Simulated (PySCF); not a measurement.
# SiGeH4F2

SiGeH4F2 is a small molecule, neutral, singlet. The structure, one conformer, was relaxed in the gas phase by PBE0-D3(BJ)/def2-SVP. No frequency run checks that it is a minimum.

SMILES: [F][GeH]([F])[SiH3]

Coordinates in Å:
```
Ge1     0.805   -0.222   -0.774
Si2    -0.817    0.157    0.930
F3      1.515    1.301   -1.218
F4     -0.018   -0.742   -2.214
H5      1.969   -1.203   -0.560
H6     -1.905    1.007    0.370
H7     -0.148    0.840    2.075
H8     -1.355   -1.166    1.363
```

Shieldings: GIAO PBE0/pcSseg-2. Shifts are against computed references at the same level: H TMS (σ 31.24 ppm), Si TMS (σ 341.3 ppm). Core levels by delta-SCF with SCAN, pcX-2 on the ionised atom and pcseg-1 elsewhere, spin-free X2C (2p3/2 is the spin-free 2p value less a third of a first-order spin-orbit splitting); from the vacuum level, for chosen atoms.

Problem. Give the NMR and core-level values of the distinct atoms.

Solution. 
```json
{"atoms": "Ge1", "bonded to": "2 F + 1 Si + 1 H", "σ (ppm)": "1268.1", "δ (ppm)": "-", "core level (eV)": "-"}
{"atoms": "Si2", "bonded to": "1 Ge + 3 H", "σ (ppm)": "446.3", "δ (ppm)": "-105.0", "core level (eV)": "2p3/2 107.50"}
{"atoms": "F3", "bonded to": "1 Ge", "σ (ppm)": "345.9", "δ (ppm)": "-", "core level (eV)": "1s 691.51"}
{"atoms": "F4", "bonded to": "1 Ge", "σ (ppm)": "345.9", "δ (ppm)": "-", "core level (eV)": "1s 691.50"}
{"atoms": "H5", "bonded to": "1 Ge", "σ (ppm)": "24.94", "δ (ppm)": "6.30", "core level (eV)": "-"}
{"atoms": "H6 H7 H8", "bonded to": "1 Si", "σ (ppm)": "27.48", "δ (ppm)": "3.77", "core level (eV)": "-"}
```

Values are those of this one static structure, with the three H of a rotating XH3 group averaged; atoms that internal rotation interchanges would show their mean in an NMR spectrum.

Problem. By CAM-B3LYP/def2-SVPD (TDDFT singlets, Tamm-Dancoff triplets, ionisation by delta-SCF), where does absorption start, and what does vertical ionisation take?

Solution. The lowest singlet lies at 6.90 eV (f 0.010), the strongest of the first 6 at 8.02 eV (f 0.558), the lowest triplet at 6.19 eV; vertical ionisation takes 11.19 eV.

Shieldings and excitations lack spin-orbit coupling, which matters at and next to atoms heavier than Zn.

Cost: 3 timed runs behind this (inputs of 8 atoms) needed 19 to 48 s of wall time each, on one thread of Arm Neoverse N1. Among them: TDDFT CAM-B3LYP/def2-SVPD, 41 s; PBE0/pcSseg-2 NMR shielding, 48 s. This isn't a like-for-like benchmark. The hosts were shared with other jobs.
